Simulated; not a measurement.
Gas-phase electronic energies from the program, PBE0-D4/def2-TZVP geometries. CBS: MP2 limit from def2 TZ/QZ plus the TZ coupled-cluster correction, frozen cores. Functionals use def2-TZVPP. Elements past krypton have def2 core potentials. For Se, Te outer-core shells are correlated without core-valence functions, which leaves a few kJ/mol of doubt a bond. Scalar relativity is left out up to krypton. Each species was taken in one conformer, which may not be the lowest.

Reaction (formal exchange of groups at the Se–Si bond): `[SeH][SiH]1BS1` + `CC[TeH]` → `CC([SeH])[TeH]` + `B1[SiH2]S1`

```json
{"level": "PBE-D4", "ΔE (kJ/mol)": "112.2", "difference from CCSD(T)/CBS": "4.1"}
{"level": "BLYP-D4", "ΔE (kJ/mol)": "107.2", "difference from CCSD(T)/CBS": "-0.9"}
{"level": "r2SCANh-D4", "ΔE (kJ/mol)": "117.4", "difference from CCSD(T)/CBS": "9.3"}
{"level": "r2SCAN0-D4", "ΔE (kJ/mol)": "118.8", "difference from CCSD(T)/CBS": "10.7"}
{"level": "BHLYP-D4", "ΔE (kJ/mol)": "114.1", "difference from CCSD(T)/CBS": "6.0"}
{"level": "r2SCAN", "ΔE (kJ/mol)": "116.9", "difference from CCSD(T)/CBS": "8.8"}
{"level": "MP2/def2-TZVPP", "ΔE (kJ/mol)": "104.0", "difference from CCSD(T)/CBS": "-4.1"}
{"level": "SCS-MP2/def2-TZVPP", "ΔE (kJ/mol)": "103.2", "difference from CCSD(T)/CBS": "-4.9"}
{"level": "HF/CBS(def2)", "ΔE (kJ/mol)": "120.4", "difference from CCSD(T)/CBS": "12.3"}
{"level": "CCSD/CBS(def2)", "ΔE (kJ/mol)": "110.2", "difference from CCSD(T)/CBS": "2.1"}
{"level": "CCSD(T)/CBS", "ΔE (kJ/mol)": "108.1", "difference from CCSD(T)/CBS": "0"}
```

Largest T1 diagnostic among the species: 0.017.

The D4 term adds −4.7 kJ/mol with B3LYP and −2.3 kJ/mol with PBE0; it sums over pairs of atoms, weighted by their polarisabilities, and B3LYP, whose exchange is more repulsive, gets the larger term. From PBE to PBE0 (25 % exact exchange), in def2-TZVPP and without D4, ΔE moves by +3.2 kJ/mol.

B3LYP here is the variant with VWN-RPA as its local correlation; programs differ in this.

CCSD(T)/CBS has its own doubt, a few kJ/mol and more with outer-core shells, so smaller differences from it don't rank the levels.

Wall-clock times of runs on species here (6 to 10 atoms): BLYP-D4/def2-TZVPP single point (4 runs), 1.8 to 4.2 s each; PBE0-D4/def2-TZVPP single point (4 runs), 2.1 to 8.5 s each; BHLYP-D4/def2-TZVPP single point (4 runs), 2.2 to 8 s each; r2SCANh-D4/def2-TZVPP single point (4 runs), 4.1 to 8.5 s each; PBE0-D4/def2-TZVP relaxation (4 runs), 14 to 64 s each; PBE0-D4/def2-TZVP vibrational analysis (4 runs), 49 s to 4.3 min each. They ran on 2 to 4 threads of various AMD EPYC and Arm Neoverse processors (where recorded). Some hosts were shared, so the times are rough. The program was a development build.
